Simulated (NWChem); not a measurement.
CH$_{2}$ClNOSi; SMILES N1[Si@H](Cl)OC=1

```xyz
7

Cl     0.0035     1.8354    -0.2376
Si    -0.0851    -0.0317     0.5681
N     -1.1030    -1.2411    -0.2209
C      0.0245    -1.8012    -0.4751
O      1.1307    -1.1145    -0.0556
H     -0.0887     0.0691     2.0419
H      0.2033    -2.7654    -0.9760
```
Atoms are numbered in this order, from 1.

Structure relaxed at the PBE0/def2-SVP level.

Give the principal values of the shielding tensors (ppm) of Cl1, Si2, N3, C4, O5 from B3LYP/6-311G** (spherical d), GIAO (NWChem), with their diamagnetic and paramagnetic parts as GIAO splits them.


| atom | σ11 | σ22 | σ33 | isotropic | diamagnetic | paramagnetic |
|---|---|---|---|---|---|---|
| Cl1 | 707.2 | 817.2 | 970.7 | 831.7 | 1148.1 | -316.3 |
| Si2 | 280.7 | 295.5 | 352.0 | 309.4 | 878.4 | -568.9 |
| N3 | -194.8 | -56.7 | 138.8 | -37.6 | 318.2 | -355.7 |
| C4 | -110.6 | 37.5 | 76.3 | 1.1 | 256.8 | -255.8 |
| O5 | -44.8 | 114.3 | 153.8 | 74.4 | 388.1 | -313.7 |
